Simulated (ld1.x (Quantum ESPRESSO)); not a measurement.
**Cutoff test, vanadium, ultrasoft**

ld1.x (Quantum ESPRESSO) 7.5 input, shortened:

```
&input
   title='V', zed=23., rel=1, dft='WC', iswitch=3,
   config='[Ar] 3d3 4s0 4p0'
 /
 &inputp
   pseudotype=3, tm=.true., lloc=-2, rcloc=2.55,
   nlcc=.false.,
   which_augfun='PSQ', rmatch_augfun_nc=.true.
 /
6
4S  1  0   0.00   0.00  2.40  2.70  0.0
4S  1  0   0.00   0.05  2.40  2.70  0.0
3P  2  1   6.00   0.00  1.35  1.55  0.0
4P  3  1   0.00   0.00  1.35  1.55  0.0
3D  3  2   3.00   0.00  1.10  1.40  0.0
3D  3  2   0.00  -0.70  1.10  1.40  0.0
 &test
   configts(1)='3p6 3d3 4s0 4p0'
 /
```

The pseudo-atom Hamiltonian at the reference potential is diagonalised in spherical Bessel functions j_l(qr) that vanish at 20 bohr, with q² up to the cutoff. All-electron valence levels (Ry): 4s -1.2904, 3p -4.4460, 4p -0.9374, 3d -1.5643.

How do the lowest levels (Ry) of each channel move with the cutoff, and are there ghosts?

```json
{"cutoff (Ry)": "8", "s #1": "-1.2904", "s #2": "-0.5077", "p #1": "-3.6253", "p #2": "-0.7771", "d #1": "-0.7426", "d #2": "-0.3371", "f #1": "-0.2798", "f #2": "-0.1580", "Σ f·Δε (mRy)": "7389.9"}
{"cutoff (Ry)": "12", "s #1": "-1.2905", "s #2": "-0.5077", "p #1": "-4.1230", "p #2": "-0.8255", "d #1": "-0.8505", "d #2": "-0.3715", "f #1": "-0.2799", "f #2": "-0.1580", "Σ f·Δε (mRy)": "4079.9"}
{"cutoff (Ry)": "18", "s #1": "-1.2905", "s #2": "-0.5077", "p #1": "-4.3661", "p #2": "-0.8583", "d #1": "-1.0809", "d #2": "-0.4283", "f #1": "-0.2799", "f #2": "-0.1580", "Σ f·Δε (mRy)": "1930.3"}
{"cutoff (Ry)": "21", "s #1": "-1.2905", "s #2": "-0.5077", "p #1": "-4.4046", "p #2": "-0.8685", "d #1": "-1.1954", "d #2": "-0.4494", "f #1": "-0.2799", "f #2": "-0.1580", "Σ f·Δε (mRy)": "1355.6"}
{"cutoff (Ry)": "30", "s #1": "-1.2905", "s #2": "-0.5077", "p #1": "-4.4432", "p #2": "-0.9013", "d #1": "-1.4338", "d #2": "-0.4836", "f #1": "-0.2799", "f #2": "-0.1580", "Σ f·Δε (mRy)": "408.7"}
{"cutoff (Ry)": "40", "s #1": "-1.2905", "s #2": "-0.5077", "p #1": "-4.4454", "p #2": "-0.9271", "d #1": "-1.5475", "d #2": "-0.4969", "f #1": "-0.2799", "f #2": "-0.1580", "Σ f·Δε (mRy)": "54.7"}
{"cutoff (Ry)": "50", "s #1": "-1.2905", "s #2": "-0.5077", "p #1": "-4.4457", "p #2": "-0.9365", "d #1": "-1.5629", "d #2": "-0.4987", "f #1": "-0.2799", "f #2": "-0.1580", "Σ f·Δε (mRy)": "6.5"}
{"cutoff (Ry)": "60", "s #1": "-1.2905", "s #2": "-0.5077", "p #1": "-4.4460", "p #2": "-0.9372", "d #1": "-1.5636", "d #2": "-0.4988", "f #1": "-0.2799", "f #2": "-0.1580", "Σ f·Δε (mRy)": "2.7"}
{"cutoff (Ry)": "70", "s #1": "-1.2905", "s #2": "-0.5077", "p #1": "-4.4460", "p #2": "-0.9372", "d #1": "-1.5638", "d #2": "-0.4988", "f #1": "-0.2799", "f #2": "-0.1580", "Σ f·Δε (mRy)": "2.0"}
{"cutoff (Ry)": "90", "s #1": "-1.2905", "s #2": "-0.5077", "p #1": "-4.4460", "p #2": "-0.9374", "d #1": "-1.5642", "d #2": "-0.4989", "f #1": "-0.2799", "f #2": "-0.1580", "Σ f·Δε (mRy)": "0.5"}
{"cutoff (Ry)": "110", "s #1": "-1.2905", "s #2": "-0.5077", "p #1": "-4.4460", "p #2": "-0.9374", "d #1": "-1.5643", "d #2": "-0.4989", "f #1": "-0.2799", "f #2": "-0.1580", "Σ f·Δε (mRy)": "0.3"}
{"cutoff (Ry)": "400", "s #1": "-1.2905", "s #2": "-0.5077", "p #1": "-4.4461", "p #2": "-0.9375", "d #1": "-1.5643", "d #2": "-0.4989", "f #1": "-0.2799", "f #2": "-0.1580", "Σ f·Δε (mRy)": "0.0"}
```

Result: no extra level below or beside the all-electron valence levels (s, p, d, f tested); 10 mRy is reached at 50 Ry and 1 mRy at 90 Ry.

Test run stopped at test 3 of 7 (negative rho).

Timing: the calculation behind this needed 0.92 s on one thread (processor not recorded).
